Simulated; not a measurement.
All-electron atom: Pb4+ in [Kr] 4d10 4f14 5s2 5p4 5d10 6d2 (not the ground configuration).

Method: scalar-relativistic Kohn-Sham, BLYP, spin-unpolarised, spherical densities, finite nucleus; Fermi nuclear charge, rms radius 5.5012 fm; computed with a radial shooting solver on a logarithmic mesh with Libxc functionals.

Energy parts (eV):
total: -567776.55
kinetic: 641301.96
electron-nucleus: -1412280.25
Hartree: 213674.12
exchange-correlation: -10472.38

Orbitals (lengths in bohr, moments of r in powers of bohr; <r^-3> diverges for s and p1/2; r(90%) holds 90 % of the orbital's charge):
| orbital | occ. | eigenvalue (eV) | <r^-3> | r(90%) | <r> | <r^2> |
|---|---|---|---|---|---|---|
| 1s | 2 | -88150.61 | - | 0.0294 | 0.01606 | 0.0003574 |
| 2s | 2 | -15822.50 | - | 0.105 | 0.06761 | 0.005422 |
| 2p | 6 | -13588.06 | 29560 | 0.100 | 0.06143 | 0.004617 |
| 3s | 2 | -3847.920 | - | 0.256 | 0.1746 | 0.03486 |
| 3p | 6 | -3206.844 | 6858 | 0.264 | 0.1764 | 0.03611 |
| 3d | 10 | -2551.165 | 833.0 | 0.248 | 0.1599 | 0.02992 |
| 4s | 2 | -921.3214 | - | 0.550 | 0.3842 | 0.1666 |
| 4p | 6 | -711.0652 | 1687 | 0.593 | 0.4098 | 0.1908 |
| 4d | 10 | -467.1901 | 181.3 | 0.641 | 0.4306 | 0.2139 |
| 5s | 2 | -206.1743 | - | 1.20 | 0.8440 | 0.7968 |
| 4f | 14 | -197.8339 | 36.88 | 0.716 | 0.4520 | 0.2442 |
| 5p | 4 | -146.4838 | 330.2 | 1.37 | 0.9554 | 1.026 |
| 5d | 10 | -78.0701 | 25.60 | 1.75 | 1.190 | 1.614 |
| 6s | 0 | -57.5654 | - | 2.68 | 1.897 | 4.004 |
| 6p | 0 | -43.0600 | 58.09 | 3.19 | 2.247 | 5.623 |
| 6d | 2 | -27.0250 | 4.163 | 4.28 | 3.004 | 10.07 |
| 5f | 0 | -25.4238 | 1.358 | 3.53 | 2.277 | 6.067 |
| 7d | 0 | -14.2951 | 1.651 | 7.69 | 5.503 | 33.85 |

The highest occupied level is 6d at -27.025 eV. The configuration is held as typed, so some empty levels lie below it. The electron density at the nucleus is 2.957e+06 e/bohr^3 (large components only). Summed over all electrons, <r^2> = 49.64 bohr^2, which gives a Langevin (diamagnetic) susceptibility term of -39.3 x 10^-6 cm^3/mol.

The run behind this took 0.19 s (wall time) on one thread (processor not recorded).
